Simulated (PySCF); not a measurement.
# A series of derivatives of H3SiCF3

Parent skeleton `[F:1][C:2]([F:3])([F:4])[SiH3:5]`; one hydrogen on atom 5 is replaced by X. Hydrogens on one atom are averaged.

Theory: geometry from PBE0-D3(BJ)/def2-SVP, σ from GIAO-PBE0/pcSseg-1, in PySCF 2.14 (non-relativistic, no solvent model, one conformer, rapidly exchanging positions averaged).

δ = σ(ref) − σ, references computed at the same level: CFCl3 for ¹⁹F (177.25 ppm); ¹³C (184.41 ppm), ²⁹Si (351.99 ppm), ¹H (31.27 ppm) vs TMS.

Parent (X = H): F1/F3/F4 -65.1, C2 134.3, Si5 -67.6, H(Si5) 4.03 ppm. Effects are Δδ = δ(X) − δ(H), positive for deshielding.

Known members:
```tsv
X	F1/F3/F4	C2	Si5	H(Si5)
SH	-9.4	-1.4	+35.9	+0.69
```

Four more derivatives gave (Δδ, ppm):
```
compound  F1/F3/F4    C2    Si5  H(Si5)
       1      -1.6  +1.5   +6.0   +0.27
       2      -2.9  -2.9  +32.7   +0.40
       3      -6.7  -0.5   -3.4   +0.29
       4     -12.6  -2.2  +38.1   +0.74
```

**Question.** Their substituents are BH2, C(S)CH3, CCl3, OiPr. Which is which?

**Answer.** 1: X = BH2 (B[SiH2]C(F)(F)F); 2: X = CCl3 (FC(F)(F)[SiH2]C(Cl)(Cl)Cl); 3: X = C(S)CH3 (CC(=S)[SiH2]C(F)(F)F); 4: X = OiPr (CC(C)O[SiH2]C(F)(F)F).

Unscaled 19F shifts against computed CFCl3 carry errors that often reach 10 to 50 ppm.

Timing: 6 timed runs behind this (PBE0/pcSseg-1 NMR shielding; inputs of 8 to 18 atoms) took 13 to 70 s of wall time each (median 37 s), on one thread of Arm Neoverse N1 (where recorded). Some hosts were shared with other jobs.
